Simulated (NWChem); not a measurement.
```
              SMILES    formula       geometry optimised at
-  -----------------  ---------  --------------------------
A    Cl[Si](C)(Cl)Cl   CH3Cl3Si  B3LYP/6-31G* (spherical d)
B      N[Si@H]1N=CO1   CH4N2OSi               PBE0/def2-SVP
C    C#C[Si@@H](O)Cl  C2H3ClOSi               PBE0/def2-SVP
D  C([C@@H](C#C)F)Br    C4H4BrF               PBE0/def2-SVP
```

Q: Rank by solvation free energy in water, lowest first, as NWChem gives it at M06-2X/def2-SVP with SMD on gas-phase geometries. Flexible species stand in one conformer each, which need not be the lowest.

A: B (-7.9 kcal/mol), C (-3.7 kcal/mol), D (-2.9 kcal/mol), A (-0.3 kcal/mol)
